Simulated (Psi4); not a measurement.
F2Ge, charge +1, doublet, at a GFN2-xTB geometry (a state made from the parent by changing its charge; the spin is typed, not shown lowest).

Here is a job for Psi4.
```
memory 2 GB

molecule mol {
1 2
  Ge    0.009689   -0.006771    0.301893
  F     0.795187    1.454606   -0.530416
  F    -0.829637   -1.430529   -0.542983
}

set basis def2-svp
set reference uhf

energy('scf')
print_variables()
```

### Question
Estimate the number of basis functions that HF/def2-SVP in Psi4 returns for this input.

### Answer
60

### Question
Predict the nuclear repulsion energy from HF/def2-SVP.

### Answer
177.1572 Eh

Neither value depends on the SCF state: the number of basis functions follows from the elements and the basis set, the nuclear repulsion energy from the nuclear charges and the geometry.
